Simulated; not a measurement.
Reactions of `CN([SiH2]Cl)[SiH2]Cl`.

Computed with an electronic-structure code on PBE0-D4/def2-TZVP structures; ΔE is electronic, products minus reactants. CBS: MP2 limit from def2 TZ/QZ plus the TZ coupled-cluster correction, frozen cores. DFT in def2-TZVPP. B3LYP here is the variant with VWN-RPA as its local correlation; programs differ in this. For Ge outer-core shells are correlated without core-valence functions, which leaves a few kJ/mol of doubt a bond. Scalar relativity is left out up to krypton. Each species was taken in one conformer, which may not be the lowest.

```tsv
reaction	CCSD(T)/CBS(def2) (kJ/mol)
`CN([SiH2]Cl)[SiH2]Cl` + `CCS` → `CCS[SiH2]Cl` + `CN[SiH2]Cl`	4
`CN([SiH2]Cl)[SiH2]Cl` + `S[SiH](Cl)Cl` → `Cl[SiH2]S[SiH](Cl)Cl` + `CN[SiH2]Cl`	2
`CN([SiH2]Cl)[SiH2]Cl` + `[SH][GeH2][Cl]` → `Cl[SiH2][S][GeH2][Cl]` + `CN[SiH2]Cl`	?
`CN([SiH2]Cl)[SiH2]Cl` + `O[SiH](O)S` → `O[SiH](O)S[SiH2]Cl` + `CN[SiH2]Cl`	-3
`CN([SiH2]Cl)[SiH2]Cl` + `F[SiH2]P` → `P[SiH2]Cl` + `CN([SiH2]F)[SiH2]Cl`	-9
```

Question: Fill in the missing values. (An estimate is asked.)

Answer: Computed: `CN([SiH2]Cl)[SiH2]Cl` + `[SH][GeH2][Cl]` → `Cl[SiH2][S][GeH2][Cl]` + `CN[SiH2]Cl`: -1.5 kJ/mol.

Largest T1 diagnostic: 0.013, for `F[SiH2]P`.

Wall times of runs on species here: PBE0-D4/def2-TZVP vibrational analysis (8 runs), 50 s to 2.5 min each. They ran on 2 to 4 threads of Arm Neoverse V1 or Intel Xeon Platinum 8259CL (where recorded), plus one NVIDIA H100 GPU for one of the runs. Some shared hosts and GPUs; development build.
